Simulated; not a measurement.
All-electron atom: Bh2+ in [Hg] 5f14 6p5.75 6d4 7s1 7p0.25 (fractional occupations, a model configuration).

All-electron calculation, scalar-relativistic Kohn-Sham, PBE, spin-unpolarised, spherical densities, finite nucleus; Fermi nuclear charge, rms radius 5.97 fm (estimated from 0.836 A^(1/3) + 0.57 fm). Program: a radial shooting solver on a logarithmic mesh with Libxc functionals.

Energy parts (hartree):
| part | energy |
|---|---|
| total | -41478.3472 |
| kinetic | 52901.0643 |
| electron-nucleus | -108678.3475 |
| Hartree | 14923.4342 |
| exchange-correlation | -624.4982 |

Orbitals (lengths in bohr, moments of r in powers of bohr; r(90%) holds 90 % of the orbital's charge):
orbital  occ.  eigenvalue (hartree)  r(90%)
1s          2             -6243.153  0.0202
2s          2             -1243.504  0.0707
2p          6             -963.9881  0.0725
3s          2             -329.2932   0.172
3p          6             -254.1515   0.187
3d         10             -203.9212   0.177
4s          2             -91.91130   0.356
4p          6             -67.54141   0.397
4d         10             -48.40161   0.419
4f         14             -29.95230   0.415
5s          2             -23.09402   0.698
5p          6             -15.10863   0.807
5d         10              -8.31335   0.938
6s          2              -4.33246    1.48
6p       5.75              -2.34342    1.89
5f         14              -2.08472    1.27
7s          1              -0.86219    3.64
6d          4              -0.83028    2.91
7p       0.25              -0.51610    4.95

The highest occupied level is 7p at -14.044 eV. The density falls to 0.001 e/bohr^3 at r = 4.15 bohr. Summed over all electrons, <r^2> = 63.48 bohr^2, which gives a Langevin (diamagnetic) susceptibility term of -50.3 x 10^-6 cm^3/mol. The electron density at the nucleus is 2.567e+07 e/bohr^3 (large components only).

Run time: the run behind this needed 0.21 s of wall time on one thread (processor not recorded).
